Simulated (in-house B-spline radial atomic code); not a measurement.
## The seaborgium ion Sg⁴⁺: [Rn] 5f14 6d2

Method: Dirac-Kohn-Sham BLYP, spherical fractional occupations, Fermi nucleus of rms radius 5.96664 fm. Calculated with a radial B-spline atomic code at the basis-set limit.

Screening seen three ways: the hydrogenic charge with the same mean radius, Z_r = [3n² - l(l+1)]/(2<r>), the one with the same energy, Z_e = n√(-2ε), and Slater's rules. Values are occupation-weighted means over j. An effective charge above Z reflects the relativistic contraction of the inner shells.

| shell | electrons | ε (eV) | <r> (bohr) | Z_r | Z_e | Slater |
| --- | --- | --- | --- | --- | --- | --- |
| 1s | 2 | -165170 | 0.01088 | 137.87 | 110.18 | 105.70 |
| 2s | 2 | -32715 | 0.0447 | 134.22 | 98.07 | 101.85 |
| 2p | 6 | -26471 | 0.04345 | 115.07 | 88.22 | 101.85 |
| 3s | 2 | -8649.4 | 0.1176 | 114.81 | 75.64 | 94.75 |
| 3p | 6 | -6935.7 | 0.1239 | 100.87 | 67.73 | 94.75 |
| 3d | 10 | -5394.9 | 0.1159 | 90.59 | 59.74 | 84.85 |
| 4s | 2 | -2414.1 | 0.2528 | 94.94 | 53.28 | 78.25 |
| 4p | 6 | -1847.9 | 0.2761 | 83.29 | 46.62 | 78.25 |
| 4d | 10 | -1283.4 | 0.2888 | 72.71 | 38.85 | 66.85 |
| 4f | 14 | -793.1 | 0.2768 | 65.02 | 30.54 | 55.45 |
| 5s | 2 | -615.5 | 0.5066 | 74.03 | 33.63 | 48.35 |
| 5p | 6 | -427.32 | 0.5738 | 63.61 | 28.02 | 48.35 |
| 5d | 10 | -232.54 | 0.6631 | 52.03 | 20.67 | 34.85 |
| 6s | 2 | -130.21 | 1.08 | 49.98 | 18.56 | 16.35 |
| 6p | 6 | -83.122 | 1.332 | 39.78 | 14.83 | 16.35 |
| 5f | 14 | -69.572 | 0.8615 | 36.57 | 11.31 | 23.45 |
| 6d | 2 | -40.084 | 1.901 | 26.83 | 10.30 | 5.65 |

The least bound orbital is 6d5/2 at -39.24 eV, and it is also the most diffuse (<r> = 1.937 bohr).

Spin-orbit splittings of the orbital energies (j = l + 1/2 above j = l - 1/2 when positive): 2p 7972 eV, 3p 1903 eV, 3d 346.9 eV, 4p 529.9 eV, 4d 90.31 eV, 4f 25.91 eV, 5p 144.6 eV, 5d 21.01 eV, 6p 25.76 eV, 5f 3.725 eV, 6d 2.098 eV.

For the 1s electron the small component carries 17.9 % of the norm, the zero-frequency Breit interaction raises the level by 853.1 eV, self-energy by 644.5 eV, and vacuum polarisation lowers it by 203.3 eV.

The density falls to 0.001 bohr⁻³ at 3.394 bohr; Σ<r²> = 46.068 bohr² gives, by the non-relativistic formula and without the paramagnetism of open shells, a Langevin diamagnetic susceptibility of -36.49×10⁻⁶ cm³/mol.

Timing: the run behind this took 2.4 s of wall time on one thread (processor not recorded).
